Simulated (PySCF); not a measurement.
At⁺ (astatine, charge +1) across methods

[Xe] 4f14 5d10 6s1 6p4 6d1, one real determinant (an excited configuration). Computed with PySCF 2.14 in aug-cc-pwCVDZ-PP with ECP60MDF (6s5p4d1f, 48 functions), with scalar relativity through the core potential.

```
method  E (hartree)  mean ε 6p α (eV)  mean ε 6p β (eV)  mean ε 6d α (eV)  Σ⟨r²⟩ (bohr²)   ⟨S²⟩
 HSE06    -261.2406           -18.696           -16.111            -5.911          64.88  6.002
   LDA    -260.8944           -17.864           -15.952            -5.556          64.94  6.001
  BP86    -261.3947           -17.830           -15.905            -5.714          64.88  6.001
  PBE0    -261.2463           -19.155           -16.463            -6.296          64.80  6.002
r2SCAN    -261.3543           -18.324           -15.744            -5.631          64.89  6.004
   UHF   -260.19259           -22.664           -17.484            -7.899          65.52  6.010
PBEsol    -261.0118           -17.773           -15.692            -5.584          64.82  6.001
  MN15    -260.6743           -19.813           -17.189            -6.403          64.42  6.003
```

**Question.** Estimate the same row for PBE.

**Answer.** E (hartree) = -261.2591; mean ε 6p α (eV) = -17.730; mean ε 6p β (eV) = -15.680; mean ε 6d α (eV) = -5.619; Σ⟨r²⟩ (bohr²) = 64.83; ⟨S²⟩ = 6.001.

⟨L²⟩ = 8.00 against 12 for a pure F term, so this real determinant mixes terms. Energies and moments cover only the electrons outside the core potential. Spin-orbit coupling is strong in this species (close to jj coupling), so the high-spin LS determinant is a model state, not a physical level. The outer electron is Rydberg-like, and this basis confines it to a smaller radius and binds it less than a complete one would.
